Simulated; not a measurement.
All-electron atom: the einsteinium ion Es3+ in [Rn] 5f6.5 6d3.5 (fractional occupations, a model configuration). Calculated with a radial shooting solver on a logarithmic mesh with Libxc functionals: Dirac Kohn-Sham, PBE, spin-unpolarised, spherical densities, finite nucleus; open shells fill j = l - 1/2 first; Fermi nuclear charge, rms radius 5.85 fm (estimated from 0.836 A^(1/3) + 0.57 fm).

Spin-orbit splittings of the eigenvalues, e(l+1/2) - e(l-1/2), with zeta = 2 splitting/(2l+1) and mean radii in bohr:

| shell | occ. | splitting (eV) | zeta (eV) | <r> j=l-1/2 | <r> j=l+1/2 |
|---|---|---|---|---|---|
| 2p | 6 | 5549 | 3699 | 0.04025 | 0.05148 |
| 3p | 6 | 1303 | 868.5 | 0.1229 | 0.1430 |
| 3d | 10 | 252.2 | 100.9 | 0.1227 | 0.1285 |
| 4p | 6 | 352.2 | 234.8 | 0.2808 | 0.3193 |
| 4d | 10 | 62.89 | 25.15 | 0.3132 | 0.3243 |
| 4f | 14 | 17.36 | 4.961 | 0.3074 | 0.3127 |
| 5p | 6 | 91.04 | 60.69 | 0.5948 | 0.6738 |
| 5d | 10 | 13.76 | 5.503 | 0.7340 | 0.7600 |
| 5f | 6.5 | 2.232 | 0.6376 | 0.9915 | 1.013 |
| 6p | 6 | 17.11 | 11.40 | 1.336 | 1.549 |
| 6d | 3.5 | 1.539 | 0.6156 | 2.042 | 2.131 |

Timing: the calculation behind this took 0.17 s of wall time on one thread (processor not recorded).
